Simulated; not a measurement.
Problem. The mean radii <r> (bohr) of the occupied orbitals of an atom or ion are listed with their occupations. Calculated with a radial shooting solver on a logarithmic mesh with Libxc functionals: scalar-relativistic Kohn-Sham, PBE, spin-unpolarised, spherical densities, point nucleus.

orbital  occ.      <r>
1s          2  0.01455
2s          2  0.06117
2p          6  0.05641
3s          2   0.1570
3p          6   0.1599
3d         10   0.1450
4s          2   0.3247
4p          6   0.3412
4d         10   0.3429
4f          1   0.3196

Name the element and its charge.

Solution. Z = 88, radium, charge +41: Ra41+ in [Kr] 4d10 4f1. The 1s radius gives Z: for a bare nucleus <r> = (2 gamma + 1)/(2Z) with gamma = sqrt(1 - (Z/c)^2), 0.01439 bohr for Z = 88, and screening makes it slightly larger (0.01455 here). The occupations add up to 47, and the charge is Z minus that.

Time and hardware: the run behind this took 0.13 s on one thread (processor not recorded).
